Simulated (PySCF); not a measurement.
Predicted microwave data (PySCF 2.14.0, PBE0-D3(BJ)/def2-SVP geometry optimisation, gas phase) for one isomer of C9H7N:

```
Rotational constants : A = 2973, B = 1251, C = 880.5 MHz
Dipole components    : |μa| = 1.51 D, |μb| = 0.00 D, |μc| = 0.00 D
Inertial defect      : 0.00 u·Å²
κ                    : -0.65
```

Task: Which structure is it? (One computed conformer of each.)
A. `[N:1]#[C:2]/[CH:3]=[CH:4]\[c:5]1[cH:6][cH:7][cH:8][cH:9][cH:10]1` with C3–C4–C5–C6 2°
B. `[H]/[N:9]=[CH:8]\[c:7]1[cH:6][cH:5][cH:4][c:3]([C:2]#[CH:1])[cH:10]1` with C6–C7–C8–N9 180°
C. `N#CC1=C[C@H]2C=C[C@@H]1C=C2`
D. `c1cc2ccnccc-2c1`
E. `c1ccc2cccc-2nc1`

Result: D. It is c1cc2ccnccc-2c1, an asymmetric top, point group C2v. The candidates at the same level (rigid rotor, commonest isotopes):

```tsv
SMILES	A (MHz)	B (MHz)	C (MHz)	μa (D)	μb (D)	μc (D)	Δ (u·Å²)	point group	rotor
N#CC1=C[C@H]2C=C[C@@H]1C=C2	2822	1129	1121	4.53	0.40	0.00	-176.08	Cs	near-prolate asymmetric top
[H]/N=C\c1cccc(C#C)c1	2283	975.0	683.2	1.98	1.67	0.00	0.00	Cs	asymmetric top
N#C/C=C\c1ccccc1	3143	869.7	681.3	2.96	2.78	0.04	-0.06	–	asymmetric top
c1cc2ccnccc-2c1	2973	1251	880.5	1.51	0.00	0.00	0.00	C2v	asymmetric top
c1ccc2cccc-2nc1	2860	1305	896.3	0.96	2.01	0.00	0.00	Cs	asymmetric top
```

`[H]/N=C\c1cccc(C#C)c1` has A 23 % too low; `c1ccc2cccc-2nc1` has B 4 % too high; `N#CC1=C[C@H]2C=C[C@@H]1C=C2` has C 27 % too high; `N#C/C=C\c1ccccc1` has B 30 % too low. In the right answer the symmetry axis of this C2v structure is a, so μb and μc vanish by symmetry. No structure here is proved a minimum.

Cost: 5 timed runs behind this (PBE0-D3(BJ)/def2-SVP geometry optimisation; inputs of 17 atoms) needed 53 s to 2.6 min of wall time each (median 75 s), on one thread of various AMD EPYC and Arm Neoverse processors (where recorded). Some hosts were shared with other jobs, which can slow a run.
